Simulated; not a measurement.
Coupled-cluster run, `O[SiH]1C[Se]1`.

```yaml
crystal:
  periodic: [false, false, false]
  atoms:
    - {symbol: O, position_ang: [-1.593024, 0.739828, -0.456828]}
    - {symbol: Si, position_ang: [-0.000605, 0.592345, -0.124408]}
    - {symbol: C, position_ang: [0.527487, -0.997835, 0.589902]}
    - {symbol: Se, position_ang: [1.322460, -0.767839, -1.275720]}
    - {symbol: H, position_ang: [-1.870421, 1.386269, -1.107507]}
    - {symbol: H, position_ang: [0.580800, 1.865255, 0.349114]}
    - {symbol: H, position_ang: [-0.174647, -1.824803, 0.620237]}
    - {symbol: H, position_ang: [1.300050, -1.050320, 1.349409]}
basis:
  gaussian: {orbitals: def2-TZVPP}
correlation: {method: ccsd_t}
output: {orbitals: {seedname: orbitals}}
```

```sh
$ dft run in.yaml --threads 4 --pin off --events-out ev --progress --plain --max-ram 10444MiB
```

The program prints (abridged):

```
Functional definition: HF
1270 factors; integrals over basis functions are off by at most 9.8e-4 eV
mean field evaluation 1: about -76295.8434 eV, gradient 3.8e1 eV
mean field evaluation 2: about -76296.1441 eV, gradient 3.9e1 eV
mean field evaluation 4: about -76299.2425 eV, gradient 3.4e0 eV
mean field evaluation 8: about -76299.2958 eV, gradient 2.8e-1 eV
mean field -76299.29625204 eV, -2803.9474197420 hartree, gradient 5.3e-6 eV, S^2 0.000000; 0 other end points of the search recorded, 0 dependent functions left out
16 core orbitals not correlated: weight in the atoms' cores, before any rotation towards them, 1.000 or more for the frozen orbitals, at most 0.000 for the correlated occupied ones
reference -76299.29625204 eV, -2803.9474197420 hartree; 17, 17 occupied and 175, 175 virtual orbitals, 1270 factors
second order -21.69685268 eV of doubles, -0.00000000 eV of singles
cycle   1  -21.65233068 eV  change    4.5e-2 eV  update   1.0e-1
cycle   2  -22.19951017 eV  change   -5.5e-1 eV  update   2.9e-2
cycle   3  -22.30197376 eV  change   -1.0e-1 eV  update   1.4e-2
cycle   4  -22.28733105 eV  change    1.5e-2 eV  update   3.5e-3
cycle   5  -22.28743168 eV  change   -1.0e-4 eV  update   1.6e-3
cycle   6  -22.28791872 eV  change   -4.9e-4 eV  update   4.9e-4
cycle   7  -22.28755554 eV  change    3.6e-4 eV  update   2.0e-4
cycle   8  -22.28751409 eV  change    4.1e-5 eV  update   6.9e-5
cycle   9  -22.28753970 eV  change   -2.6e-5 eV  update   2.8e-5
perturbative correction -0.92231512 eV, -0.0338944555 hartree
Total energy: -76322.50610686 eV, -2804.8003661743 hartree
```

Hardware: 4 threads of an Arm Neoverse V1 on a shared host. Wall time 77 s, peak host memory 2.8 GiB.

Correlation energy per correlated electron: -0.683 eV. T1 diagnostic: 0.0110.
